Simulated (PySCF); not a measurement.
Geometry (Å), X unknown:
| atom | x | y | z |
| --- | --- | --- | --- |
| X1 | -0.12 | 0.21 | -0.11 |
| C2 | -0.03 | -0.12 | 2.02 |
| C3 | 0.62 | -1.15 | 2.57 |
| H4 | -0.55 | 0.59 | 2.67 |
| H5 | 1.16 | -1.89 | 1.98 |
| H6 | 0.65 | -1.29 | 3.66 |
| Si7 | 2.28 | 0.31 | -1.01 |
| H8 | 3.05 | -0.89 | -0.53 |
| H9 | 2.98 | 1.54 | -0.55 |
| H10 | 2.28 | 0.30 | -2.51 |
| Si11 | -1.40 | 2.37 | -0.60 |
| H12 | -2.80 | 2.28 | -0.07 |
| H13 | -1.46 | 2.61 | -2.07 |
| H14 | -0.73 | 3.55 | 0.04 |
| Si15 | -1.32 | -1.79 | -1.19 |
| H16 | -0.67 | -3.07 | -0.76 |
| H17 | -1.25 | -1.70 | -2.68 |
| H18 | -2.76 | -1.83 | -0.78 |

Total charge 0, multiplicity 1, PBE0-D3(BJ)/def2-SVP geometry.

GIAO shieldings of the other atoms, PBE0, x2c-TZVPall-2c with free s on X and pcSseg-1 elsewhere, two-component X2C with screened spin–orbit coupling, gas phase (PySCF).

```json
{"atoms": "C2", "spin-free (ppm)": "40.6", "with spin–orbit (ppm)": "46.3"}
{"atoms": "C3", "spin-free (ppm)": "37.7", "with spin–orbit (ppm)": "36.9"}
{"atoms": "H4", "spin-free (ppm)": "24.60", "with spin–orbit (ppm)": "24.39"}
{"atoms": "H5/H6", "spin-free (ppm)": "24.89", "with spin–orbit (ppm)": "24.94"}
{"atoms": "H8/H9/H10/H12/H13/H14/H16/H17/H18", "spin-free (ppm)": "27.58", "with spin–orbit (ppm)": "27.44"}
```

The difference holds spin–orbit coupling.

Question: What is X, and roughly what is its own shielding with spin–orbit coupling?

Answer: X is tin (Sn); σ = 3828 ppm at X1. The compound is SMILES C=[CH][Sn]([SiH3])([SiH3])[SiH3], C2H12Si3Sn.

Run times: of two timed runs behind this (inputs of 18 atoms), the shorter needed 1.9 min of wall time and the longer 5.7 min, on one thread of Arm Neoverse V2. The hosts were shared with other jobs.
